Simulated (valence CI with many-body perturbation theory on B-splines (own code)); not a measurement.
**Md¹⁸⁺: M1 decay**

Method: valence CI with perturbative core correlation (CI+MBPT): five valence electrons over a frozen Dirac-Fock core [Xe] 4f14 5d10, a basis of 7 s, 7 p, 7 d, 7 f, 4 g, 2 h functions for each j, with the one-electron correlation potential Σ1 (screened to all orders), the two-electron term Σ2, the three-electron term Σ3, Breit, model QED; selected single and double excitations, second order for the rest (own B-spline code, finite nucleus).

No measured levels were compared; by estimate terms of the open shell hold to a few per cent of their energy, and close levels can change places; configurations with another count of f electrons can be misplaced by thousands of cm⁻¹. Core correlation moves these levels by up to 21000 cm⁻¹, and in measured spectra 5 to 20 % of such shifts remained as error; rates that hang on mixing are uncertain with them. Among the levels kept, up to 600 cm⁻¹ of a level comes from second order outside the variational space, and about a tenth of that is noise between levels of different J, which matters for small intervals. Only levels of the ground parity were solved; by the run's estimate the other parity begins above the list, which can be wrong where configurations are misplaced.

Lines 1 to 50 of 120 in falling wavelength, among levels below 107270 cm⁻¹, chosen from the decays that carry over 1 % of a level's rate. Wavelengths and rates use the calculated energies, so an error of 2000 cm⁻¹ moves a line at 11340 Å by 23 % and its rate by three times that or more. S is in atomic units (e²a₀⁴ for E2 and M2, e²a₀⁶ for E3), for M1 in squared Bohr magnetons. Weak lines are less certain than strong ones. Lines between different terms over intervals too small for the method are left out, as are lines whose strength nearly cancels. Where a level lies close to another of its J and parity, the split of strength between their lines is uncertain.

Levels are named by their leading jj configuration (3d3/2^4 stands for four electrons in 3d with j = 3/2), which in mixed levels can hold well under half, so a name can repeat and another be missing. Letters in brackets count levels of one name in rising energy.

| λ vac (Å) | Upper | Lower | Type | A (s⁻¹) | S (a.u.) |
| --- | --- | --- | --- | --- | --- |
| 14170 | (5f5/2^2 5f7/2 6s^2) J=7/2 [a] | (5f5/2^2 5f7/2 6s^2) J=9/2 | M1 | 4.74e+00 | 4.00e+00 |
| 11340 | (5f5/2^2 5f7/2 6s^2) J=3/2 [a] | (5f5/2^3 6s^2) J=5/2 | M1 | 1.86e+00 | 4.01e-01 |
| 10810 | (5f5/2 5f7/2^2 6s^2) J=1/2 | (5f5/2 5f7/2^2 6s^2) J=3/2 [a] | M1 | 9.55e+00 | 8.94e-01 |
| 10340 | (5f5/2 5f7/2^2 6s^2) J=9/2 [a] | (5f5/2^2 5f7/2 6s^2) J=7/2 [b] | M1 | 1.50e+01 | 6.16e+00 |
| 10220 | (5f5/2^2 5f7/2 6s^2) J=5/2 [a] | (5f5/2^3 6s^2) J=5/2 | M1 | 5.35e+00 | 1.27e+00 |
| 9857 | (5f5/2 5f7/2^2 6s^2) J=15/2 | (5f5/2 5f7/2^2 6s^2) J=13/2 [a] | M1 | 7.14e+00 | 4.06e+00 |
| 9552 | (5f5/2^2 5f7/2 6s^2) J=15/2 | (5f5/2^2 5f7/2 6s^2) J=13/2 | M1 | 2.03e+01 | 1.05e+01 |
| 9289 | (5f5/2^2 6s^2 6p1/2) J=9/2 | (5f5/2^2 5f7/2 6s^2) J=7/2 [a] | M1 | 6.68e-01 | 1.98e-01 |
| 8759 | (5f5/2^2 5f7/2 6s^2) J=9/2 | (5f5/2^2 5f7/2 6s^2) J=11/2 [a] | M1 | 9.41e+00 | 2.34e+00 |
| 8711 | (5f5/2^2 6s^2 6p1/2) J=5/2 | (5f5/2^2 5f7/2 6s^2) J=5/2 [b] | M1 | 8.53e-01 | 1.25e-01 |
| 8168 | (5f5/2^3 6s^2) J=5/2 | (5f5/2^3 6s^2) J=3/2 | M1 | 4.83e+00 | 5.86e-01 |
| 8111 | (5f5/2 5f7/2^2 6s^2) J=11/2 [a] | (5f5/2 5f7/2^2 6s^2) J=13/2 [a] | M1 | 3.93e+00 | 9.34e-01 |
| 7734 | (5f5/2 5f7/2^2 6s^2) J=3/2 [a] | (5f5/2^2 5f7/2 6s^2) J=5/2 [b] | M1 | 1.92e+01 | 1.32e+00 |
| 7618 | (5f5/2 5f7/2^2 6s^2) J=11/2 [b] | (5f5/2 5f7/2^2 6s^2) J=9/2 [b] | M1 | 2.67e+01 | 5.25e+00 |
| 7606 | (5f5/2 5f7/2^2 6s^2) J=13/2 [b] | (5f5/2 5f7/2^2 6s^2) J=11/2 [a] | M1 | 5.61e+00 | 1.28e+00 |
| 7192 | (5f5/2 5f7/2^2 6s^2) J=9/2 [c] | (5f5/2 5f7/2^2 6s^2) J=7/2 [a] | M1 | 4.25e+00 | 5.87e-01 |
| 7025 | (5f5/2^2 5f7/2 6s^2) J=13/2 | (5f5/2^2 5f7/2 6s^2) J=11/2 [a] | M1 | 8.78e+01 | 1.58e+01 |
| 6657 | (5f5/2 5f7/2^2 6s^2) J=7/2 [b] | (5f5/2 5f7/2^2 6s^2) J=9/2 [b] | M1 | 2.22e+00 | 1.94e-01 |
| 6594 | (5f5/2^2 5f7/2 6s^2) J=3/2 [b] | (5f5/2^2 5f7/2 6s^2) J=5/2 [a] | M1 | 1.17e+01 | 4.97e-01 |
| 6482 | (5f5/2 5f7/2^2 6s^2) J=11/2 [a] | (5f5/2^2 5f7/2 6s^2) J=11/2 [b] | M1 | 1.12e+01 | 1.36e+00 |
| 6259 | (5f5/2^2 5f7/2 6s^2) J=5/2 [b] | (5f5/2^2 5f7/2 6s^2) J=5/2 [a] | M1 | 8.60e+00 | 4.69e-01 |
| 6199 | (5f5/2^2 5f7/2 6s^2) J=3/2 [b] | (5f5/2^2 5f7/2 6s^2) J=3/2 [a] | M1 | 4.61e+01 | 1.63e+00 |
| 6063 | (5f5/2^2 5f7/2 6s^2) J=11/2 [b] | (5f5/2^2 5f7/2 6s^2) J=13/2 | M1 | 9.85e+00 | 9.77e-01 |
| 6058 | (5f5/2 5f7/2^2 6s^2) J=9/2 [a] | (5f5/2^2 5f7/2 6s^2) J=7/2 [a] | M1 | 5.67e+00 | 4.67e-01 |
| 6016 | (5f5/2 5f7/2^2 6s^2) J=7/2 [a] | (5f5/2^2 5f7/2 6s^2) J=7/2 [b] | M1 | 9.79e+00 | 6.32e-01 |
| 5966 | (5f5/2 5f7/2^2 6s^2) J=9/2 [b] | (5f5/2^2 5f7/2 6s^2) J=7/2 [b] | M1 | 4.28e+01 | 3.37e+00 |
| 5774 | (5f5/2^2 5f7/2 6s^2) J=1/2 | (5f5/2^2 5f7/2 6s^2) J=3/2 [a] | M1 | 2.22e+01 | 3.17e-01 |
| 5611 | (5f5/2^2 6s^2 6p1/2) J=9/2 | (5f5/2^2 5f7/2 6s^2) J=9/2 | M1 | 1.08e+01 | 7.07e-01 |
| 5380 | (5f5/2^2 5f7/2 6s^2) J=7/2 [b] | (5f5/2^3 6s^2) J=5/2 | M1 | 1.98e+02 | 9.13e+00 |
| 5360 | (5f5/2^2 6s^2 6p1/2) J=5/2 | (5f5/2^2 5f7/2 6s^2) J=7/2 [b] | M1 | 2.04e+00 | 6.98e-02 |
| 5190 | (5f5/2 5f7/2^2 6s^2) J=15/2 | (5f5/2^2 5f7/2 6s^2) J=15/2 | M1 | 1.13e+02 | 9.37e+00 |
| 5178 | (5f5/2^2 5f7/2 6s^2) J=11/2 [b] | (5f5/2^2 5f7/2 6s^2) J=9/2 | M1 | 3.17e+01 | 1.96e+00 |
| 5104 | (5f5/2 5f7/2^2 6s^2) J=13/2 [a] | (5f5/2^2 5f7/2 6s^2) J=13/2 | M1 | 5.37e+01 | 3.71e+00 |
| 4969 | (5f5/2 5f7/2^2 6s^2) J=5/2 [a] | (5f5/2^2 5f7/2 6s^2) J=3/2 [b] | M1 | 4.53e+01 | 1.24e+00 |
| 4946 | (5f5/2 5f7/2^2 6s^2) J=11/2 [b] | (5f5/2 5f7/2^2 6s^2) J=9/2 [a] | M1 | 4.03e+01 | 2.17e+00 |
| 4924 | (5f5/2^2 6s^2 6p1/2) J=3/2 | (5f5/2^2 5f7/2 6s^2) J=1/2 | M1 | 4.64e+01 | 8.22e-01 |
| 4834 | (5f5/2^2 6s^2 6p1/2) J=3/2 | (5f5/2^2 5f7/2 6s^2) J=5/2 [b] | M1 | 7.67e+00 | 1.28e-01 |
| 4797 | (5f5/2^2 6s^2 6p1/2) J=7/2 | (5f5/2^2 5f7/2 6s^2) J=7/2 [b] | M1 | 4.15e+00 | 1.36e-01 |
| 4795 | (5f5/2 5f7/2^2 6s^2) J=9/2 [c] | (5f5/2 5f7/2^2 6s^2) J=9/2 [a] | M1 | 9.88e+01 | 4.04e+00 |
| 4747 | (5f5/2^2 5f7/2 6s^2) J=3/2 [a] | (5f5/2^3 6s^2) J=3/2 | M1 | 1.59e+02 | 2.52e+00 |
| 4701 | (5f5/2 5f7/2 6s^2 6p1/2) J=9/2 [a] | (5f5/2 5f7/2^2 6s^2) J=7/2 [a] | M1 | 7.09e+01 | 2.73e+00 |
| 4652 | (5f5/2^2 6s^2 6p1/2) J=3/2 | (5f5/2^2 5f7/2 6s^2) J=3/2 [b] | M1 | 4.23e+01 | 6.32e-01 |
| 4586 | (5f5/2 5f7/2^2 6s^2) J=1/2 | (5f5/2^2 5f7/2 6s^2) J=1/2 | M1 | 2.24e+01 | 1.60e-01 |
| 4539 | (5f5/2^2 5f7/2 6s^2) J=5/2 [a] | (5f5/2^3 6s^2) J=3/2 | M1 | 1.86e+02 | 3.87e+00 |
| 4523 | (5f5/2^2 5f7/2 6s^2) J=11/2 [a] | (5f5/2^3 6s^2) J=9/2 | M1 | 3.64e+02 | 1.50e+01 |
| 4522 | (5f5/2 5f7/2^2 6s^2) J=7/2 [b] | (5f5/2 5f7/2^2 6s^2) J=9/2 [a] | M1 | 5.11e+00 | 1.40e-01 |
| 4349 | (5f5/2 5f7/2^2 6s^2) J=1/2 | (5f5/2^2 5f7/2 6s^2) J=3/2 [b] | M1 | 1.76e+02 | 1.07e+00 |
| 4263 | (5f5/2 5f7/2^2 6s^2) J=7/2 [a] | (5f5/2^2 5f7/2 6s^2) J=7/2 [a] | M1 | 6.33e+01 | 1.45e+00 |
| 4243 | (5f5/2 5f7/2^2 6s^2) J=9/2 [a] | (5f5/2^2 5f7/2 6s^2) J=9/2 | M1 | 7.34e+01 | 2.08e+00 |
| 4237 | (5f5/2 5f7/2^2 6s^2) J=9/2 [b] | (5f5/2^2 5f7/2 6s^2) J=7/2 [a] | M1 | 1.23e+02 | 3.48e+00 |

Timing: the run behind this took 17 min of wall time on one thread of Arm Neoverse V1. The host was shared with other jobs.
